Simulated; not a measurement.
This geometry of C₂H₄NSi (8 atoms, charge 1, multiplicity 1) is a first-order saddle point.

Method: RKS PBE0/cc-pVDZ.

```xyz
8
Properties=species:S:1:pos:R:3
C 2.344 -0.034 -1.682
C 1.502 -0.174 -0.646
N 0.678 -0.283 0.297
Si -1.192 0.237 0.224
H 1.053 -0.687 1.175
H -1.686 -0.633 -0.872
H -1.625 -0.109 1.599
H -1.073 1.683 -0.095
```

Question: Which two structures does it join? (They come from a converged band through this point; their orientation in space is the band's.)

Answer: No bond is made or broken. The dihedral C2–N3–Si4–H6 goes from 0 to 121°. The two ends are copies of one structure, up to a mirror image or an exchange of like atoms.

Initial state:

```xyz
8
Properties=species:S:1:pos:R:3
C 2.125 -1.131 -1.597
C 1.429 -0.518 -0.628
N 0.736 0.048 0.256
Si -1.183 0.265 0.219
H 1.262 0.425 1.066
H -1.525 -0.394 -1.063
H -1.556 -0.441 1.472
H -1.287 1.747 0.275
```

Final state:

```xyz
8
Properties=species:S:1:pos:R:3
C 2.652 0.752 -0.863
C 1.594 0.069 -0.400
N 0.574 -0.528 0.031
Si -1.190 0.234 0.206
H 0.718 -1.515 0.313
H -1.971 -0.692 -0.656
H -1.410 0.070 1.668
H -0.966 1.609 -0.298
```

Question: How far does it lie above each of them?

Answer: 0.8 kcal/mol above the first and 0.8 kcal/mol above the second. This is the barrier of this one path; another mechanism may lie lower. Limits of this set-up: the dipole of an ion depends on the origin.

The run took 2.4 min on 1 thread of Arm Neoverse V2, on a shared host, peak memory 0.15 GiB.
